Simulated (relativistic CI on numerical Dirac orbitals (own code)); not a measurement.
**Electric-dipole lines of Pa⁵⁷⁺**

Computed by Dirac-Coulomb-Breit CI, separate exchange-only KLI orbitals for each configuration, QED by a radiative potential, unscaled Slater integrals (own radial code, finite nucleus).

Configuration list (outside the closed core [Ar] 3d10): 4s²4p⁴, 4s4p⁵, 4s²4p³4d, 4p⁶, 4s²4p³4f, 4s4p⁴4d, 4s4p⁴4f, 4s²4p²4d4f, 4p⁵4d, 4s4p³4d², 4p⁵4f, 4s4p³4f², 4p⁴4d4f, 4s²4p³5s, 4s²4p²4f5s, 4s²4p³5p, 4p⁵5s, 4s4p³4d5s, 4s²4p³5d, 4s4p⁴5s, 4s²4p³5f, 4s4p⁴5p, 4s²4p³5g, 4p⁴4f5s, 4s4p⁴5d, 4s4p⁴5f, 4s²4p³6s, 4s²4p²4d², 4s²4p4d³, 4s²4p4d²4f, 4s4p²4d³, 4s4p²4d²4f, 4s²4p4d²5s, 4s²4p²4f², 4s²4p4d4f², 4s²4p4f³, 4s4p²4d4f², 4s4p²4f³, 4s²4p4f²5s, 4s²4p²5s², 4s²4p4d5s², 4s²4p4f5s², 4s4p²4d5s², 4s4p²4f5s². Double excitations out of closed p, d and f shells are left out; levels of such configurations are missing from the list, as are those of other unlisted configurations, and high levels can miss mixing partners. These lack a partner that the ground configuration has and come out too high: 4s²4p³5p, 4s²4p³5d, 4s4p⁴5s, 4s²4p³5f, 4s4p⁴5p.

```csv
λ vac (nm),Lower,Upper,A (s⁻¹),log gf,S velocity/length
2.2860,4s²4p²4d² ³F2 [14],4s²4p4d³ ³D°1 [253],8.78e+12,0.31,0.97
2.2952,4s²4p³4d ³D°2 [3],4s²4p²4d² ³D1 [88],6.14e+12,0.16,0.99
2.3160,4s²4p³4d ³G°4 [22],4s²4p²4d² ³G4 [328],4.57e+12,0.52,0.99
2.3180,4s²4p³4d ³F°3 [6],4s²4p²4d² ³F3 [89],1.06e+13,0.77,1.00
2.3195,4s²4p³4d ³F°3 [6],4s²4p²4d² ³D2 [87],6.74e+12,0.43,0.98
2.3212,4s²4p³4d ³D°3 [11],4s²4p²4d² ³P2 [145],6.31e+12,0.41,0.98
2.3232,4s²4p³4d ³D°2 [3],4s²4p²4d² ³F2 [85],4.27e+12,0.24,0.99
2.3251,4s²4p³4d ³F°4 [7],4s²4p²4d² ³D3 [121],8.10e+12,0.66,0.98
2.3366,4s²4p³4f ³G4 [34],4s²4p²4d4f ³D°3 [375],7.94e+12,0.66,0.93
2.3378,4s²4p²4d² ¹G4 [23],4s²4p4d³ ³H°4 [321],6.93e+12,0.71,0.94
2.3384,4s²4p³4f ³G5 [36],4s²4p²4d4f ³F°4 [393],6.58e+12,0.69,0.93
2.3415,4s²4p⁴ ³P2 [1],4s²4p³4d ³S°1 [30],8.83e+12,0.34,1.00
2.3433,4s²4p³4d ³D°2 [8],4s²4p²4d² ³P1 [124],7.59e+12,0.27,0.98
2.3459,4s²4p³4d ³F°4 [7],4s²4p²4d² ³F4 [115],7.71e+12,0.76,1.00
2.3516,4s²4p⁴ ³P2 [1],4s²4p³4d ³P°2 [28],7.64e+12,0.50,1.01
2.3525,4s²4p³4d ³F°4 [7],4s²4p²4d² ³G5 [113],6.32e+12,0.76,1.02
2.3540,4s²4p⁴ ¹S0 [2],4s²4p³4d ³D°1 [33],7.52e+12,0.27,1.01
2.3554,4s²4p³4d ³D°2 [8],4s²4p²4d² ¹F3 [119],6.08e+12,0.55,1.01
2.3576,4s²4p³4d ³D°2 [8],4s²4p²4d² ³D2 [118],4.38e+12,0.26,1.00
2.3614,4s²4p⁴ ³P2 [1],4s²4p³4d ³D°3 [27],6.47e+12,0.58,1.02
2.3718,4s²4p³4f ³G5 [36],4s²4p²4d4f ³G°5 [379],4.87e+12,0.65,0.94
2.3763,4s²4p³4d ³D°3 [11],4s²4p²4d² ³F3 [131],3.95e+12,0.37,1.00
2.3867,4s²4p³4f ³G5 [36],4s²4p²4d4f ³H°6 [376],5.09e+12,0.75,0.96
2.3895,4s²4p⁴ ¹D2 [10],4s²4p³4d ¹F°3 [122],4.99e+12,0.48,1.01
2.3956,4s²4p³4f ³G4 [34],4s²4p²4d4f ³I°5 [358],4.32e+12,0.61,0.96
2.4061,4s²4p³4d ³D°3 [27],4s²4p²4d² ³G4 [328],5.28e+12,0.62,1.01
2.4090,4s²4p³4d ³D°3 [11],4s²4p²4d² ³F4 [123],3.63e+12,0.45,1.00
2.4406,4s²4p³4d ³D°2 [3],4s²4p²4d² ³G3 [72],2.16e+12,0.13,1.01
2.4503,4s²4p³4d ³F°3 [6],4s²4p²4d² ³H4 [74],1.93e+12,0.20,1.01
2.6892,4s²4p³4d ³D°2 [3],4s4p⁴4d ³G3 [62],1.67e+12,0.10,1.00
2.7219,4s²4p³4d ³F°4 [7],4s4p⁴4d ³F4 [76],1.69e+12,0.23,0.96
2.7225,4s²4p³4d ³F°3 [6],4s4p⁴4d ³G3 [62],2.37e+12,0.27,0.97
2.7252,4s²4p²4d² ³F2 [14],4s4p³4d² ³G°3 [197],4.61e+12,0.56,0.94
2.7366,4s²4p³4d ³F°4 [7],4s4p⁴4d ³D3 [75],1.75e+12,0.14,0.95
2.7668,4s²4p²4d² ¹G4 [23],4s4p³4d² ³G°5 [226],2.67e+12,0.53,0.95
2.8406,4s²4p⁴ ³P2 [1],4s4p⁵ ³P°2 [13],1.68e+12,0.01,1.00
3.7713,4s²4p³4d ³G°4 [22],4s²4p³4f ³G5 [150],1.55e+12,0.56,1.00
3.8813,4s²4p³4d ³D°3 [27],4s²4p²4d² ³F4 [161],1.86e+12,0.58,1.01
3.8962,4s²4p³4d ³F°3 [6],4s²4p³4f ³G4 [34],9.61e+11,0.29,1.01
3.9550,4s²4p³4d ³D°2 [3],4s²4p³4f ³G3 [29],7.00e+11,0.06,1.01
4.0740,4s4p⁵ ³P°2 [13],4s4p⁴4d ³D3 [81],1.41e+12,0.39,1.00
4.1242,4s²4p⁴ ¹D2 [10],4s²4p³4d ¹F°3 [52],1.66e+12,0.47,1.02
4.1798,4s²4p⁴ ³P2 [1],4s²4p³4d ³D°3 [11],1.29e+12,0.37,1.03
4.3278,4s²4p³4d ³D°3 [11],4s²4p²4d² ³F4 [48],1.41e+12,0.55,1.00
4.5200,4s²4p³4d ³F°4 [7],4s²4p³4f ³G5 [36],4.46e+11,0.18,1.01
```

Terms are leading LS components. Brackets give the number of a level in order of energy, since labels repeat. The list gives strong lines, with weight on those to low levels, among the lowest 400 of 11239 levels, so that lines to higher ones, which can be the strongest, are missing. Levels whose partners in the same complex of configurations lie outside the list can be far off, and so can their lines. Rates are taken at the computed energies, electric ones in the length gauge. A velocity-to-length ratio far from 1 marks an uncertain rate.

At this charge energies of transitions that change n are usually good to better than 1 %, and those within a shell (Δn = 0) to a few per cent.

LS names give the leading component of a level, which can be under half, so a name can repeat, a term be missing and a line seem to break the LS rules.

Timing: the calculation behind this took 17 s of wall time on one thread of Intel Xeon 6975P-C (Granite Rapids). The host was shared, so the time is rough.
